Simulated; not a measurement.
System: N₄H (charge +1, singlet). It need not be the lowest isomer of its formula. 
Geometry from a B3LYP-D3(BJ)/def2-TZVP optimisation:
SMILES: N#N.[NH+]#N
```xyz
5

N      0.0000     0.0000    -2.3701
N      0.0000     0.0000    -1.2824
H      0.0000     0.0000     0.0000
N      0.0000     0.0000     1.2824
N      0.0000     0.0000     2.3701
```
Charge +1, spin multiplicity 1.

Problem. Give the harmonic wavenumbers at B3LYP-D3(BJ)/def2-TZVP (finite differences of forces, unscaled).

Solution. 140, 140, 263, 263, 430, 635, 1207, 1207, 2486, 2516 cm⁻¹. Zero-point energy 13.3 kcal/mol.

Problem. From these and the geometry, give the ideal-gas thermochemistry at 298.15 K and 1 atm (rigid rotor, harmonic oscillator).

Solution. Point group D∞h, rotational symmetry number 2. Rotational constants 2.484, 2.484 GHz. S(trans) 38.04, S(rot) 16.16, S(vib) 10.22, S(elec, spin only) 0.00, S 64.4 cal/(mol K). H(298) - H(0) 3.78 kcal/mol; G - E(el) -2.2 kcal/mol.
